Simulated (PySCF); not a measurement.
Constitutional and geometric isomers with formula C2H7NO. Isolated molecules, 0 K electronic values unless said otherwise. One relaxed conformer stands for each flexible species; it need not be the lowest. Strings in code marks are SMILES.

The vertical ionisation energy (Delta-SCF) from two functionals at the same geometries (B3LYP-D3(BJ)/def2-TZVP), both in PySCF: PBE-D3(BJ)/def2-TZVP and B3LYP-D3(BJ)/def2-TZVP. B3LYP has the VWN-RPA correlation part, as in Gaussian. Delta-SCF ions had no search for a lower state. 

| species | PBE-D3(BJ)/def2-TZVP (eV) |
|---|---|
| `COCN` | 9.16 |
| `OCNC` (C–N–C–O torsion 171°, N–C–O–H torsion -49°) | 8.87 |
| `[C@@H](C)(O)N` | 9.53 |

**Question.** What does B3LYP-D3(BJ)/def2-TZVP give for each?

**Answer.** 
- `COCN`: 9.51
- `OCNC` (C–N–C–O torsion 171°, N–C–O–H torsion -49°): 9.17
- `[C@@H](C)(O)N`: 9.94
Over these rows, drawn at random from the members with no instability flagged (it was tested for open shells, ions and some series alone), PBE minus B3LYP-D3(BJ): mean -0.35 eV, from -0.40 eV to -0.30 eV.
